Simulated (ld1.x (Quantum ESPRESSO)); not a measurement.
La ultrasoft: all-electron and pseudo phase curves

ld1.x (Quantum ESPRESSO) 7.5 input, shortened:

```
&input
   title='La', zed=57., rel=2, dft='PZ', iswitch=3,
   config='[Xe] 4f0 5d1 6s2 6p0', rel_dist='average'
 /
 &inputp
   pseudotype=3, tm=.true., lloc=-2, rcloc=1.15,
   nlcc=.true., new_core_ps=.true., rcore=0.60,
   which_augfun='PSQ', rmatch_augfun_nc=.true.
 /
8
5S  1  0   2.00   0.00  2.10  2.35  0.0
6S  2  0   2.00   0.00  2.10  2.35  0.0
5P  2  1   6.00   0.00  3.00  3.40  0.0
6P  3  1   0.00   0.00  3.00  3.40  0.0
5D  3  2   1.00   0.00  3.40  4.10  0.0
5D  3  2   0.00   0.35  3.40  4.10  0.0
4F  4  3   0.00   0.00  0.90  1.20  0.0
4F  4  3   0.00   3.60  0.90  1.20  0.0
 &test
   configts(1)='4f0 5s2 5p6 5d1 6s2 6p0'
 /
```

Open shells are filled in proportion to 2j + 1 (rel_dist='average').

The phase is arctan(r·u′/u) with u = r·R(r), unwrapped; energies in Ry, scanned from -5 to 5 Ry. A pole is an energy at which the radial function vanishes at the test radius. The pseudo phase is shifted by a multiple of π to meet the all-electron one at the reference energy, and phase errors are pseudo minus all-electron; the curves can meet again beyond the range given. Levels narrower than the energy grid can be missing from the lists of poles. n/a: not evaluated, since a narrow level or a reset projector energy made the automatic matching unsafe.

```json
{"channel": "s", "radius (bohr)": "4.43", "reference energy (Ry)": "-0.28", "poles, all-electron": "0.36, 3.52", "poles, pseudo": "0.36, 3.31", "unbroken range about the reference energy with phases within 0.05 rad": "below 1.3", "phase error 1 Ry above the reference energy (rad)": "+0.001"}
{"channel": "p1/2", "radius (bohr)": "4.43", "reference energy (Ry)": "-0.11", "poles, all-electron": "-1.77, 0.87, 4.17", "poles, pseudo": "-1.77, -0.59, 0.43, 2.81", "unbroken range about the reference energy with phases within 0.05 rad": "-0.3 to 0.0", "phase error 1 Ry above the reference energy (rad)": "-0.688"}
{"channel": "p3/2", "radius (bohr)": "4.43", "reference energy (Ry)": "-0.10", "poles, all-electron": "-1.58, 0.98, 4.35", "poles, pseudo": "-1.58, -0.54, 0.41, 2.76", "unbroken range about the reference energy with phases within 0.05 rad": "-0.3 to 0.0", "phase error 1 Ry above the reference energy (rad)": "-1.349"}
{"channel": "d3/2", "radius (bohr)": "4.43", "reference energy (Ry)": "-0.24", "poles, all-electron": "-0.09, 2.09", "poles, pseudo": "-0.12, 0.83", "unbroken range about the reference energy with phases within 0.05 rad": "-0.3 to -0.2", "phase error 1 Ry above the reference energy (rad)": "-1.883"}
{"channel": "d5/2", "radius (bohr)": "4.43", "reference energy (Ry)": "-0.23", "poles, all-electron": "-0.07, 2.12", "poles, pseudo": "-0.09, 0.84", "unbroken range about the reference energy with phases within 0.05 rad": "-0.3 to 0.5", "phase error 1 Ry above the reference energy (rad)": "-1.945"}
{"channel": "f5/2", "radius (bohr)": "4.43", "reference energy (Ry)": "-0.35", "poles, all-electron": "1.42, 3.91", "poles, pseudo": "1.42, 3.91", "unbroken range about the reference energy with phases within 0.05 rad": "n/a", "phase error 1 Ry above the reference energy (rad)": "n/a"}
{"channel": "f7/2", "radius (bohr)": "4.43", "reference energy (Ry)": "-0.33", "poles, all-electron": "1.42, 3.92", "poles, pseudo": "1.42, 3.92", "unbroken range about the reference energy with phases within 0.05 rad": "n/a", "phase error 1 Ry above the reference energy (rad)": "n/a"}
```

The ghost test of this file was not conclusive. Its overlap operator is not positive definite in a basis up to 400 Ry (lowest eigenvalue s -0.39, p1/2 -0.78, p3/2 -0.73, d3/2 -2.56, d5/2 -2.28), so the file is unfit for use: the generalised eigenproblem breaks down once the basis is large enough, and its test numbers describe a broken file.

Phases in the s channel:

| E (Ry) | all-electron | pseudo |
| --- | --- | --- |
| -5.00 | 1.465 | 1.465 |
| -4.74 | 1.462 | 1.462 |
| -4.48 | 1.458 | 1.458 |
| -4.22 | 1.454 | 1.454 |
| -3.96 | 1.450 | 1.450 |
| -3.70 | 1.445 | 1.445 |
| -3.44 | 1.439 | 1.439 |
| -3.18 | 1.432 | 1.432 |
| -2.92 | 1.418 | 1.418 |
| -2.66 | 1.420 | 1.420 |
| -2.40 | 1.409 | 1.409 |
| -2.14 | 1.396 | 1.396 |
| -1.88 | 1.379 | 1.379 |
| -1.62 | 1.357 | 1.357 |
| -1.36 | 1.326 | 1.326 |
| -1.10 | 1.277 | 1.277 |
| -0.84 | 1.183 | 1.183 |
| -0.58 | 0.921 | 0.921 |
| -0.32 | -0.350 | -0.350 |
| -0.06 | -1.299 | -1.299 |
| 0.20 | -1.508 | -1.508 |
| 0.46 | -1.604 | -1.603 |
| 0.72 | -1.673 | -1.672 |
| 0.98 | -1.747 | -1.743 |
| 1.24 | -1.859 | -1.836 |
| 1.50 | -2.119 | -1.868 |
| 1.76 | -3.162 | -4.144 |
| 2.02 | -4.211 | -4.377 |
| 2.28 | -4.468 | -4.524 |
| 2.54 | -4.570 | -4.601 |
| 2.80 | -4.626 | -4.649 |
| 3.06 | -4.664 | -4.684 |
| 3.32 | -4.693 | -4.713 |
| 3.58 | -4.717 | -4.740 |
| 3.84 | -4.740 | -4.768 |
| 4.10 | -4.763 | -4.803 |
| 4.36 | -4.789 | -4.852 |
| 4.62 | -4.822 | -4.947 |
| 4.88 | -4.870 | -5.250 |

Run time: the calculation behind this took 2.2 s on one thread (processor not recorded).
